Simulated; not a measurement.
Energy profile

The step: C₄H₁₂Si (C[Si](C)(C)C) + CH₂F ([CH2][F]) → C₄H₁₁Si ([CH2][Si]([CH3])([CH3])[CH3]) + CH₃F ([CH3][F]); bonds formed: H1–C7; bonds broken: H1–C2 (atoms numbered as in the saddle structure below).

```xyz
21
angstrom
H -0.8797 1.4719 0.7683
C -1.3758 0.2779 0.4256
Si 0.0414 -0.7091 -0.2814
C 1.3683 -0.8942 1.0283
C 0.7277 0.1935 -1.7731
C -0.5626 -2.4098 -0.8038
C -0.3741 2.6878 1.1167
F 0.9518 2.6562 0.8203
H -2.1735 0.5499 -0.2683
H -1.7947 -0.0782 1.3687
H 0.9793 -1.4000 1.9165
H 1.7513 0.0824 1.3343
H 2.2099 -1.4830 0.6531
H 1.5519 -0.3657 -2.2245
H 1.1054 1.1794 -1.4911
H -0.0398 0.3303 -2.5400
H -1.3435 -2.3361 -1.5653
H -0.9740 -2.9619 0.0452
H 0.2581 -3.0006 -1.2217
H -0.8950 3.4217 0.5019
H -0.5326 2.7876 2.1905
```

Electronic energies by CCSD(T) at an estimated basis limit (MP2 extrapolated from triple and quadruple zeta, plus CCSD(T) − MP2 in triple zeta), on PBE0-D4/def2-TZVP structures; C5H14FSi, doublet; no counterpoise correction; spin–orbit coupling, which lowers free halogen atoms and radicals such as OH and SH, is left out. Computed with an electronic-structure code (basis: def2-TZVPP and def2-QZVPP); correlated methods freeze the cores; orbitals are unrestricted. Extrapolation: Hartree–Fock as exp(−7.88 √X), correlation as X^−2.97.

(1) Give the profile in kcal/mol, counted from the separated reactants. (Judge from chemistry; the value comes from the calculation.)

The T1 diagnostic stays at or below 0.015. ⟨S²⟩ of the unrestricted Hartree–Fock references: 0.76 to 0.79 (a pure state has 0.75).

Results:

(1) By the calculation:
```json
{"point": "separated: C4H12Si (linked as [CH3][Si]([CH3])([CH3])[CH3]; H1, C2, Si3, C4, C5, C6, H9, H10, H11, H12, H13, H14, H15, H16, H17, H18, H19; singlet) + CH2F (linked as [CH2][F]; C7, F8, H20, H21; doublet)", "kcal/mol": "0.00"}
{"point": "start structure", "kcal/mol": "-1.43"}
{"point": "saddle", "kcal/mol": "15.28"}
{"point": "end structure", "kcal/mol": "-2.63"}
{"point": "separated: CH3F (linked as [CH3][F]; H1, C7, F8, H20, H21; singlet) + C4H11Si (linked as [CH2][Si]([CH3])([CH3])[CH3]; C2, Si3, C4, C5, C6, H9, H10, H11, H12, H13, H14, H15, H16, H17, H18, H19; doublet)", "kcal/mol": "-0.60"}
```

Radical steps of this kind take place in plasma deposition and etching.

For scale, one of the runs: CCSD(T)/def2-TZVPP, 424 basis functions, launched by `dft run in.yaml --threads 4 --pin off --events-out ev --progress --plain --max-ram 46080MiB --backend cuda --devices 0, --max-vram 37GiB`. Time: 2.8 min of wall clock on 4 CPU threads of an AMD EPYC 7R13 and a share of one NVIDIA H100; the host was shared. Peak host memory: 1.9 GiB.
